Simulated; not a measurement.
Reactions of C2H7Ga (`[CH3][GaH][CH3]`).

Computed with an electronic-structure code on PBE0-D4/def2-TZVP structures; ΔE is electronic, products minus reactants. CCSD(T)/CBS adds triple-zeta CCSD(T) − MP2 to the extrapolated MP2 energy (def2 sets, frozen cores). This one scheme is used for every species. Functionals use def2-TZVPP. Elements past krypton have def2 core potentials. For Ga, Ge, I outer-core shells are correlated without core-valence functions, which leaves a few kJ/mol of doubt a bond. Scalar relativity is left out up to krypton. One conformer a species, not always the lowest.

```tsv
reaction	PBE0-D4 (kJ/mol)
`[CH3][GaH][CH3]` + `CCN(C)C` → `CC[N](C)[GaH][CH3]` + `CC`	-79
`[CH3][GaH][CH3]` + `C#CC=S` → `C#[C][GaH][CH3]` + `CC=S`	-34
`[CH3][GaH][CH3]` + `FC(I)O[SiH3]` → `[CH3][Ga]([CH3])[O][SiH3]` + `FCI`	-133
`[CH3][GaH][CH3]` + `O[SiH2][AlH][Cl]` → `[CH3][Ga]([CH3])[OH]` + `[SiH3][AlH][Cl]`	-5
`[CH3][GaH][CH3]` + `SS` → `[CH3][GaH][S]S` + CH₄	-123
`[CH3][GaH][CH3]` + `C[CH2][Al]([OH])[SH]` → `C[CH2][Al]([SH])[O]C` + `[CH3][GaH2]`	89
`[CH3][GaH][CH3]` + H₂S → `[CH3][GaH][SH]` + CH₄	-127
`[CH3][GaH][CH3]` + `C[CH]([GeH3])C#N` → `[CH3][Ga]([CH3])[C]#N` + `C[CH2][GeH3]`	-62
`[CH3][GaH][CH3]` + `C=C=C(N)F` → `[CH3][GaH][NH2]` + `C=C=C(C)F`	-77
`[CH3][GaH][CH3]` + `C=[N][Al]([NH2])[OH]` → `C=[N][GaH][CH3]` + `[CH3][Al]([NH2])[OH]`	12
```

Question: Give the CCSD(T)/CBS values in the same order. (Estimate.)

Answer: Computed: -85, -44, -147, -9, -120, 98, -123, -73, -91, 14 kJ/mol.

Largest T1 diagnostic: 0.016, for `C#CC=S`.

Wall-clock times of runs on species here (3 to 18 atoms): PBE0-D4/def2-TZVPP single point (30 runs), 0.25 to 13 s each on 2 to 4 threads, plus one NVIDIA H100 GPU for 4 of the runs; PBE0-D4/def2-TZVP vibrational analysis (24 runs), 1.7 s to 3.3 min each on 2 to 4 threads, plus one NVIDIA H100 GPU for 4 of the runs. They ran on various AMD EPYC and Arm Neoverse processors (where recorded). Some hosts and some GPUs were shared with other jobs. The program was a development build.
